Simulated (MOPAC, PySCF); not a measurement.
CBrF$_{3}$, SMILES `FC(F)(F)Br`, neutral singlet in the gas phase. 

Cartesian coordinates (Å):
SMILES: FC(F)(F)Br
```xyz
5

F     -0.5896    -0.5947     1.0880
C     -0.1146    -0.0045    -0.0041
F     -0.5081    -0.6957    -1.0691
F     -0.6192     1.2228    -0.0807
Br     1.8315     0.0722     0.0659
```
Charge 0, spin multiplicity 1.

All levels are single points at this geometry (B3LYP-D3(BJ)/def2-TZVP); Pople sets use spherical d functions. Orbital energies aren't observables, and empty levels follow the basis.

| level | HOMO (eV) | LUMO (eV) | gap (eV) | dipole (D) | vertical IE, Delta-SCF (eV) |
|---|---|---|---|---|---|
| PBE-D3(BJ)/def2-TZVP in PySCF | -7.76 | -2.07 | 5.69 | 0.25 | 11.62 |
| ωB97X-D3(BJ)/def2-TZVP in PySCF | -11.70 | 1.20 | 12.90 | 0.43 | 12.00 |
| B3LYP/6-31G* in PySCF | -8.68 | -1.16 | 7.52 | 0.11 | 11.75 |
| B3LYP/LANL2DZ in PySCF | -9.16 | -1.70 | 7.46 | 0.85 | – |
| BP86/6-31G* in PySCF | -7.61 | -1.94 | 5.67 | 0.10 | – |
| M06-2X/6-31G* in PySCF | -10.38 | 0.00 | 10.37 | 0.20 | – |
| PBE/6-31G* in PySCF | -7.50 | -1.82 | 5.68 | 0.12 | 11.43 |
| PM3 in MOPAC | -12.22 | -2.02 | 10.20 | 0.75 | – |
| PM6 in MOPAC | -11.89 | -1.84 | 10.05 | 0.55 | – |
